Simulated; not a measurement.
Reaction (formal exchange of groups at a C–Sn bond): `[CH3][Sn]([F])([F])[I]` + `C1CO1` → `CC1CO1` + `[F][SnH]([F])[I]`

Calculated with an electronic-structure code (gas phase, PBE0-D4/def2-TZVP geometries, no zero-point term in ΔE). CBS: MP2 limit from def2 TZ/QZ plus the TZ coupled-cluster correction, frozen cores. DFT in def2-TZVPP. B3LYP here is the variant with VWN-RPA as its local correlation; programs differ in this. Elements past krypton have def2 core potentials. For I, Sn outer-core shells are correlated without core-valence functions, which leaves a few kJ/mol of doubt a bond.

Q: Is it downhill or uphill in electronic energy at CCSD(T)/CBS, and by how much? (Best estimate.)

A: Computed: Uphill: ΔE = +34.0 kJ/mol.

Q: What do these levels give: LDA (SPW92), B3LYP-D4, r2SCAN0, LC-ωPBE, RPA@PBE/def2-TZVPP, CCSD(T)/def2-SVP? (Estimate.)

A: Computed: LDA (SPW92) 17.1, B3LYP-D4 29.8, r2SCAN0 27.0, LC-ωPBE 24.8, RPA@PBE/def2-TZVPP 30.1, CCSD(T)/def2-SVP 14.7 kJ/mol.

Largest T1 diagnostic among the species: 0.013.

In def2-TZVPP, CCSD(T) changes the Hartree–Fock value by +8.2 kJ/mol (the triples alone add +1.2 kJ/mol) and MP2 changes it by +12.8 kJ/mol. Leaving LDA and LC-ωPBE aside and taking each functional with its dispersion term where it has one, the values, not all of them listed here, spread over 12.1 kJ/mol, from B97M-V to BLYP-D4. LDA lies −10.7 kJ/mol from PBE without D4.

Wall times of runs on species here (5 to 10 atoms): BLYP-D4/def2-TZVPP single point (4 runs), 0.8 to 3.5 s each; B3LYP-D4/def2-TZVPP single point (4 runs), 1.9 to 7 s each; B97M-V/def2-TZVPP single point (4 runs), 2.4 to 17 s each; PBE0-D4/def2-TZVP vibrational analysis (4 runs), 15 s to 3.2 min each. They ran on 2 to 4 threads of AMD EPYC 7R13 or Arm Neoverse V2 (where recorded). Some hosts were shared with other jobs. The program was a development build.
